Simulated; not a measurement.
Values are calculated unless marked as measured or tabulated.
Md12+, configuration [Hg] 5f7 6p2.

Code: a radial shooting solver on a logarithmic mesh with Libxc functionals. Model: non-relativistic Kohn-Sham, LB94 model potential, spin-polarised, spherical densities, point nucleus; open shells are filled with parallel spins first (spin-orbit coupling, left out, can overturn this in heavy ions); relativity is left out, which matters for an element this heavy.

Energy parts (eV):
part                   energy
kinetic             871819.72
electron-nucleus  -2048297.05
Hartree             319492.18
(The LB94 potential has no energy functional, so no total or exchange-correlation energy is given.)

Orbitals (lengths in bohr, moments of r in powers of bohr; r(max) is where P^2 peaks; r(90%) holds 90 % of the orbital's charge):
orbital  occ.  eigenvalue (eV)       <r^4>      <r^2>    r(max)  r(90%)
1s up       1        -122429.9   2.242e-07  0.0002986  0.009937  0.0266
1s down     1        -122429.9   2.242e-07  0.0002986  0.009937  0.0266
2s up       1        -21844.11  0.00003451   0.004550   0.05360  0.0954
2s down     1        -21844.12  0.00003451   0.004550   0.05360  0.0954
2p up       3        -21217.66  0.00002125   0.003330   0.04142  0.0845
2p down     3        -21217.58  0.00002125   0.003330   0.04142  0.0845
3s up       1        -5851.287    0.001075    0.02700    0.1440   0.224
3s down     1        -5850.234    0.001075    0.02699    0.1440   0.224
3p up       3        -5535.931   0.0009229    0.02450    0.1346   0.216
3p down     3        -5535.019   0.0009225    0.02450    0.1346   0.216
3d up       5        -4944.163   0.0005768    0.01837    0.1044   0.193
3d down     5        -4943.642   0.0005765    0.01836    0.1044   0.193
4s up       1        -1717.423     0.01935     0.1173    0.3105   0.458
4s down     1        -1717.063     0.01937     0.1174    0.3106   0.458
4p up       3        -1566.272     0.01946     0.1165    0.3064   0.460
4p down     3        -1565.844     0.01949     0.1166    0.3065   0.460
4d up       5        -1282.690     0.01915     0.1128    0.2926   0.460
4d down     5        -1282.070     0.01918     0.1129    0.2927   0.461
4f up       7        -886.2485     0.01692    0.09989    0.2429   0.448
4f down     7        -885.2129     0.01696     0.1000    0.2430   0.449
5s up       1        -546.4191      0.2971     0.4638    0.6198   0.905
5s down     1        -543.9950      0.2954     0.4623    0.6189   0.904
5p up       3        -483.8129      0.3419     0.4941    0.6333   0.939
5p down     3        -481.2764      0.3396     0.4924    0.6324   0.937
5d up       5        -371.5633      0.4747     0.5725    0.6642    1.02
5d down     5        -368.8286      0.4707     0.5700    0.6630    1.02
5f up       7        -232.8162       1.006     0.8018    0.7379    1.24
5f down     0        -229.7768      0.9924     0.7959    0.7360    1.24
6s up       1        -230.9057       4.066      1.740     1.217    1.74
6s down     1        -227.3256       4.073      1.739     1.214    1.74
6p up       2        -207.7114       5.085      1.941     1.281    1.84
6p down     0        -204.1112       5.122      1.945     1.279    1.84

The highest occupied level is 6p up at -207.71 eV. The configuration is held as typed, so some empty levels lie below it. The density falls to 0.001 e/bohr^3 at r = 2.51 bohr. Spin moment in Bohr magnetons: 9. The spin density at the nucleus is -4.206 e/bohr^3 (1s -0.394, 2s 0.426, 3s -2.609, 4s 4.863, 5s -5.120, 6s -1.372). The electron density at the nucleus is 7.464e+05 e/bohr^3. Summed over all electrons, <r^2> = 26.45 bohr^2, which gives a Langevin (diamagnetic) susceptibility term of -20.9 x 10^-6 cm^3/mol.

Cost: the run behind this took 0.26 s (wall time) on one thread (processor not recorded).
